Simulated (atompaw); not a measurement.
## PBE PAW (atompaw) dataset for arsenic (As), scalar-relativistic all-electron reference.

```
Element                 : As (Z = 33)
Generator               : atompaw 4.2.0.5
Type                    : PAW
Functional              : PBE
Relativity              : scalar-relativistic
Frozen core             : [Ne]
Valence charge          : 23
Reference configuration : 3s2 3p6 3d10 4s2 4p1.5 (charge +1.5)
Partial waves           : 3s (bound): rc 1.00 bohr; 4s (bound): rc 1.15 bohr; 3p (bound): rc 0.80 bohr; 4p (bound): rc 1.15 bohr; 3d (bound): rc 1.15 bohr; 3d channel at -3.75 Ry: rc 1.05 bohr
Local potential         : troulliermartins scheme with l = 3 at 1 Ry, radius 0.80 bohr
Core correction         : smooth core density matched at 0.95 bohr
Augmentation charge     : sinc compensation charge, radius 1.10 bohr; PAW radius 1.15 bohr; waves and projectors: custom rrkj gramschmidtortho
```

All-electron outer shells of the reference configuration (PBE, scalar-relativistic, ld1.x):

| shell | level (eV) | outermost node (bohr) | outermost maximum (bohr) |
| --- | --- | --- | --- |
| 2p | -1319.10 | – | 0.14 |
| 3s | -205.67 | 0.25 | 0.52 |
| 3p | -149.04 | 0.22 | 0.52 |
| 3d | -55.97 | – | 0.47 |
| 4s | -28.27 | 0.73 | 1.57 |
| 4p | -17.88 | 0.77 | 1.85 |

(1) Does this generation succeed?

## Answers

(1) No. atompaw 4.2.0.5 stopped with "atompaw: The overlap operator has at least one negative eigenvalue!": the overlap operator built from these waves and projectors is not positive definite.

Timing: the atompaw run behind this lasted 4.3 s of wall time on one thread (processor not recorded).
